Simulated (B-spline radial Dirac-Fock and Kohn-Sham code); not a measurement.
Auger parameter of darmstadtium: the L3 level and its strongest L3-MM line

These are calculated numbers from a radial finite-basis atomic code; the model is ΔSCF Dirac-Fock with Breit, self-energy and vacuum polarisation, finite nucleus, configuration average. The modified Auger parameter α′ is the binding energy plus the kinetic energy of the Auger electron; it does not depend on the energy zero. For free ions it tends to fall with charge, since less charge screens the final holes.

```
species      configuration  binding 2p3/2 (eV)  Auger line  kinetic (eV)  α′ (eV)
     Ds  [Rn] 5f14 6d9 7s1             26090.7    M4M5 J=4       13789.7  39880.4
     Ds  [Rn] 5f14 6d8 7s2             26092.9    M4M5 J=4       13787.1  39880.0
   Ds⁵⁺      [Rn] 5f14 6d5             26157.1    M4M5 J=4       13717.5  39874.6
   Ds⁸⁺      [Rn] 5f14 6d2             26209.7    M4M5 J=4       13662.9  39872.6
```

Timing: one of the runs behind this took 74 s (wall time) on one thread of Intel Xeon Platinum 8375C (Ice Lake). The host was shared, so the time is rough.
